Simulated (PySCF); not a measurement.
C3H5, doublet, geometry from GFN2-xTB.

Here is a job for PySCF.
```python
from pyscf import gto, scf, cc

mol = gto.M(
    atom='''
C    -0.010119    0.884815   -0.037771
C     0.763151   -0.350676    0.056893
C    -0.755227   -0.368292    0.051022
H    -0.016347    1.664921   -0.767964
H     1.314627   -0.706453   -0.807718
H     1.252008   -0.593943    0.991133
H    -1.245517   -0.622918    0.981477
H    -1.291599   -0.736689   -0.817794
''',
    basis='sto-3g',
    charge=0,
    spin=1,
    verbose=4,
)

mf = scf.UHF(mol)
mf.kernel()

mycc = cc.CCSD(mf)
mycc.diis_space = 10
mycc.kernel()
print('E(CCSD) = %.10f' % mycc.e_tot)
```

Q: Estimate the SCF-reference HOMO energy that CCSD/STO-3G in PySCF returns for this input.

A: -8.82 eV

Q: Give the total energy at the level CCSD/STO-3G.

A: -115.1982 Eh

Q: What is the computed coupled-cluster correlation energy (without the perturbative part) (CCSD/STO-3G)?

A: -0.1858 Eh

Q: Give the number of basis functions at the level CCSD/STO-3G.

A: 20

Q: Predict the SCF-reference Mulliken (on the basis functions themselves) charges in atom order from CCSD/STO-3G.

A: C1 -0.05, C2 -0.15, C3 -0.15, H4 0.07, H5 0.07, H6 0.07, H7 0.07, H8 0.07

These values belong to the state on which the SCF converged, which isn't shown to be the lowest.
